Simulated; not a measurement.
The gradient vanishes at this geometry of OH4 (point group D4h).

```xyz
5

O      0.0000     0.0000     0.0000
H      1.2336     0.0000     0.0000
H      0.0000     1.2337     0.0000
H     -1.2336     0.0000     0.0000
H      0.0000    -1.2337     0.0000
```
Charge 0, spin multiplicity 1.

Problem. Minimum or saddle, according to r2SCAN/def2-TZVP, restricted as run?

Solution. Saddle of order 7, 2232i, 1491i, 1491i, 1306i cm⁻¹. Modes (cm⁻¹): 2232i, 1491i, 1491i, 1306i, 1215i, 399i (the lowest ones). The lowest imaginary mode moves mainly H2, H3, H4, H5. Stepping along it and relaxing lowers the energy by 36.3 kcal/mol: it ends as a complex of H2O + H + H (closest contact O1···H2 1.6 Å), and the point group is then D2h (saddle of order 2, 1622i, 1561i cm⁻¹). Further pushes lead 148.0 kcal/mol lower still, to a minimum of the loosely bound pieces (complex of H2O + H2 (closest contact O···H 2.7 Å), O.[H][H]; Cs). At the end point: Distances between the pieces and their soft modes are only loosely converged.
